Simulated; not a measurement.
Consider the formal hydrolysis of the Si–S bond: `CO[SiH](N)S` + H₂O → `CO[SiH](N)O` + H₂S.

Program: an electronic-structure code. Geometries: PBE0-D4/def2-TZVP. ΔE: electronic, gas phase. CBS: MP2 limit from def2 TZ/QZ plus the TZ coupled-cluster correction, frozen cores. This one scheme is used for every species. DFT in def2-TZVPP. HSE06 is defined as in plane-wave codes. One conformer a species, not always the lowest.

`CO[SiH](N)S`:

```xyz
12

C    -0.474   -1.474    1.391
O     0.408   -0.513    0.857
Si    0.144    0.273   -0.556
N     1.438    1.263   -1.026
S    -1.586    1.482   -0.215
H    -0.741   -2.235    0.648
H    -1.396   -1.009    1.757
H     0.024   -1.967    2.228
H    -0.080   -0.724   -1.633
H     2.266    0.866   -1.439
H     1.635    2.117   -0.530
H    -1.638    1.921   -1.484
```

H₂O:

Cartesian coordinates in Å:
```
O -0.360 -0.016 0.146
H -0.038 0.561 -0.549
H 0.398 -0.545 0.403
```

`CO[SiH](N)O`:

Cartesian coordinates in Å:
```
C -1.429 1.270 -0.669
O -0.216 0.991 -0.008
Si 0.527 -0.463 -0.038
N 1.841 -0.541 1.038
O -0.640 -1.543 0.375
H -2.237 0.628 -0.306
H -1.692 2.312 -0.475
H -1.336 1.135 -1.753
H 1.070 -0.740 -1.393
H 1.717 -0.339 2.018
H 2.755 -0.259 0.722
H -0.360 -2.452 0.490
```

H₂S:

```xyz
3

S    -0.078   -0.607    0.095
H     0.490    0.114   -0.882
H    -0.412    0.493    0.787
```

```json
{"level": "LDA (SPW92)", "ΔE (kJ/mol)": "-42.3", "difference from CCSD(T)/CBS": "2.1"}
{"level": "PBE-D4", "ΔE (kJ/mol)": "-34.6", "difference from CCSD(T)/CBS": "9.8"}
{"level": "PBE0-D4", "ΔE (kJ/mol)": "-37.7", "difference from CCSD(T)/CBS": "6.7"}
{"level": "HSE06-D4", "ΔE (kJ/mol)": "-37.6", "difference from CCSD(T)/CBS": "6.8"}
{"level": "CAM-B3LYP-D4", "ΔE (kJ/mol)": "-54.7", "difference from CCSD(T)/CBS": "-10.3"}
{"level": "ωB97M-V", "ΔE (kJ/mol)": "-48.1", "difference from CCSD(T)/CBS": "-3.7"}
{"level": "B2PLYP", "ΔE (kJ/mol)": "-52.3", "difference from CCSD(T)/CBS": "-7.9"}
{"level": "BLYP", "ΔE (kJ/mol)": "-53.0", "difference from CCSD(T)/CBS": "-8.6"}
{"level": "BHLYP", "ΔE (kJ/mol)": "-59.1", "difference from CCSD(T)/CBS": "-14.7"}
{"level": "HF/def2-SVP", "ΔE (kJ/mol)": "-59.5", "difference from CCSD(T)/CBS": "-15.1"}
{"level": "CCSD/def2-SVP", "ΔE (kJ/mol)": "-52.3", "difference from CCSD(T)/CBS": "-7.9"}
{"level": "SCS-MP2/def2-TZVPP", "ΔE (kJ/mol)": "-50.8", "difference from CCSD(T)/CBS": "-6.4"}
{"level": "CCSD(T)/def2-TZVPP", "ΔE (kJ/mol)": "-49.5", "difference from CCSD(T)/CBS": "-5.1"}
{"level": "MP2/def2-QZVPP", "ΔE (kJ/mol)": "-42.3", "difference from CCSD(T)/CBS": "2.1"}
{"level": "SCS-MP2/def2-QZVPP", "ΔE (kJ/mol)": "-48.2", "difference from CCSD(T)/CBS": "-3.8"}
{"level": "CCSD/CBS(def2)", "ΔE (kJ/mol)": "-47.8", "difference from CCSD(T)/CBS": "-3.4"}
{"level": "CCSD(T)/CBS", "ΔE (kJ/mol)": "-44.4", "difference from CCSD(T)/CBS": "0"}
```

Largest T1 diagnostic among the species: 0.011.

At CCSD(T), def2-SVP lies −6.0 kJ/mol from the extrapolated value and def2-TZVPP −5.1 kJ/mol. The D4 term adds +6.7 kJ/mol with B3LYP and +3.7 kJ/mol with PBE0; it sums over pairs of atoms, weighted by their polarisabilities, and B3LYP, whose exchange is more repulsive, gets the larger term.

CCSD(T)/CBS has its own doubt, a few kJ/mol and more with outer-core shells, so smaller differences from it don't rank the levels.

B3LYP here is the variant with VWN-RPA as its local correlation; programs differ in this.

Wall times of runs on species here (3 to 12 atoms): PBE-D4/def2-TZVPP single point (4 runs), 0.2 to 2.7 s each on 2 to 4 threads; CAM-B3LYP-D4/def2-TZVPP single point (4 runs), 0.25 to 3.6 s each on 2 to 4 threads; B3LYP-D4/def2-TZVPP single point (4 runs), 0.25 to 5 s each on 2 to 4 threads; CCSD(T)/def2-QZVPP single point (2 runs), 1.4 to 8 s each on 2 threads; MP2/def2-QZVPP single point (2 runs), 8.5 to 39 s each on 4 threads; PBE0-D4/def2-TZVP vibrational analysis (4 runs), 0.8 s to 2.9 min each on 2 to 4 threads. They ran on AMD EPYC 9R45 or Arm Neoverse V1 (where recorded). Some hosts were shared with other jobs. The program was a development build.
